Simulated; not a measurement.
Reactions of CH5ClFNSi, SMILES `FCN[SiH2]Cl`.

Calculated with an electronic-structure code (gas phase, PBE0-D4/def2-TZVP geometries, no zero-point term in ΔE). CCSD(T)/CBS is the MP2 limit (def2-TZVPP, def2-QZVPP) plus CCSD(T) − MP2 in def2-TZVPP, frozen cores. This one scheme is used for every species. DFT in def2-TZVPP. Elements past krypton have def2 core potentials. For Ge, I outer-core shells are correlated without core-valence functions, which leaves a few kJ/mol of doubt a bond. Scalar relativity is left out up to krypton. One conformer a species, not always the lowest.

| reaction | CCSD(T)/CBS(def2) (kJ/mol) |
| --- | --- |
| `FCN[SiH2]Cl` + dichlorosilane → `Cl[SiH2][SiH](Cl)Cl` + `NCF` | 58 |
| `FCN[SiH2]Cl` + `C[SiH2]O` → `C[SiH2]O[SiH2]Cl` + `NCF` | ? |
| `FCN[SiH2]Cl` + `BC(=C)CI` → `Cl[SiH2]CI` + `BC(=C)NCF` | ? |
| `FCN[SiH2]Cl` + `C=CN[SiH3]` → `C=CN([SiH3])[SiH2]Cl` + `NCF` | -3 |
| `FCN[SiH2]Cl` + `[Cl][GeH3]` → `Cl[SiH2][GeH2][Cl]` + `NCF` | 41 |
| `FCN[SiH2]Cl` + `BN(C=C)[SiH2][SiH3]` → `BN([SiH2][SiH3])[SiH2]Cl` + `C=CNCF` | -4 |
| `FCN[SiH2]Cl` + `[SiH3]C([SiH3])I` → `FCN[SiH2][SiH3]` + `[SiH3]C(Cl)I` | 198 |
| `FCN[SiH2]Cl` + SiH₄ → `[SiH3]CN[SiH2]Cl` + H–F | -44 |
| `FCN[SiH2]Cl` + `CCl` → `FCN[SiH3]` + `ClCCl` | ? |
| `FCN[SiH2]Cl` + PH₃ → `P[SiH2]Cl` + `NCF` | 33 |

Problem. Fill in the missing values. (Estimate.)

Solution. The calculation gave: `FCN[SiH2]Cl` + `C[SiH2]O` → `C[SiH2]O[SiH2]Cl` + `NCF`: -71.6 kJ/mol; `FCN[SiH2]Cl` + `BC(=C)CI` → `Cl[SiH2]CI` + `BC(=C)NCF`: +61.7 kJ/mol; `FCN[SiH2]Cl` + `CCl` → `FCN[SiH3]` + `ClCCl`: +181.3 kJ/mol.

Largest T1 diagnostic: 0.014, for `BN(C=C)[SiH2][SiH3]`.

Wall times of runs on species here (2 to 16 atoms): PBE0-D4/def2-TZVPP single point (27 runs), 0.15 to 12 s each on 2 to 4 threads, plus one NVIDIA H100 GPU for 3 of the runs; PBE0-D4/def2-TZVP vibrational analysis (19 runs), 1.2 s to 5.6 min each on 2 to 4 threads, plus one NVIDIA H100 GPU for 2 of the runs. They ran on various AMD EPYC, Arm Neoverse and Intel Xeon processors (where recorded). Some hosts and some GPUs were shared, so the times are rough. The program was a development build.
